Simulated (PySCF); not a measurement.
Isomers of C7H10O3, from PBE0-D3(BJ)/def2-SVP geometry optimisation, gas phase in PySCF 2.14.0. One conformer each, no zero-point energy, no frequencies.

Problem. Which isomer lies lower at this level?
A. `[CH2:1]=[C:2]1[CH2:3][C@@H:4]([CH2:5][OH:6])[C@H:7]1[O:8][CH:9]=[O:10]` with C3–C4–C5–O6 -174°, C4–C5–O6–H -62°, C4–C7–O8–C9 -85°, C7–O8–C9–O10 4°, C1–C2–C3–C4 -156°, C2–C3–C4–C5 -141°, C3–C4–C7–O8 -94°, C1–C2–C7–C4 157°: A = 2002, B = 1129, C = 800.3 MHz, dipole 3.08 D
B. `[CH2:1]=[CH:2][CH2:3][O:4][C:5](=[O:6])[O:7][CH2:8][CH:9]=[CH2:10]` with C1–C2–C3–O4 130°, C2–C3–O4–C5 170°, C3–O4–C5–O6 0°, O4–C5–O7–C8 -175°, C5–O7–C8–C9 84° (diallyl carbonate): A = 3870, B = 533.8, C = 516.0 MHz, dipole 0.31 D

Solution. B. That is diallyl carbonate (`C=CCOC(=O)OCC=C`), 2.5 kcal/mol below the other.

```
                   SMILES                                                           mapped SMILES      E (Eh)  relative (kcal/mol)  relative (kJ/mol)  dipole (D)
          C=CCOC(=O)OCC=C      [CH2:1]=[CH:2][CH2:3][O:4][C:5](=[O:6])[O:7][CH2:8][CH:9]=[CH2:10]  -497.47919                  0.0                0.0        0.31
C=C1C[C@@H](CO)[C@H]1OC=O  [CH2:1]=[C:2]1[CH2:3][C@@H:4]([CH2:5][OH:6])[C@H:7]1[O:8][CH:9]=[O:10]  -497.47517                  2.5               10.6        3.08
```

As drawn, the higher has a four-membered ring and an O–H bond, which the lower lacks.

Timing: of two timed runs behind this (PBE0-D3(BJ)/def2-SVP geometry optimisation; inputs of 20 atoms), the shorter took 2.3 min of wall time and the longer 11 min, on one thread (processor not recorded).
